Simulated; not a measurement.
The numbers below are computed, except where a source is named.
Lr51+, configuration [Kr] 4d10 4f6. Code: a radial shooting solver on a logarithmic mesh with Libxc functionals. Model: scalar-relativistic Kohn-Sham, exchange-only LDA, spin-polarised, spherical densities, point nucleus; open shells are filled with parallel spins first (spin-orbit coupling, left out, can overturn this in heavy ions).

X-ray form factor f0, the Fourier transform of the density (f0(0) = 52):

sin(theta)/lambda (1/angstrom)  f0 (electrons)
0.05                                    51.957
0.1                                     51.826
0.15                                    51.611
0.2                                     51.311
0.25                                    50.929
0.3                                     50.468
0.4                                     49.322
0.5                                     47.905
0.6                                     46.256
0.8                                     42.433
1                                       38.218
1.25                                    32.918
1.5                                     28.073
2                                       20.769

Run time: the calculation behind this needed 0.25 s on one thread (processor not recorded).
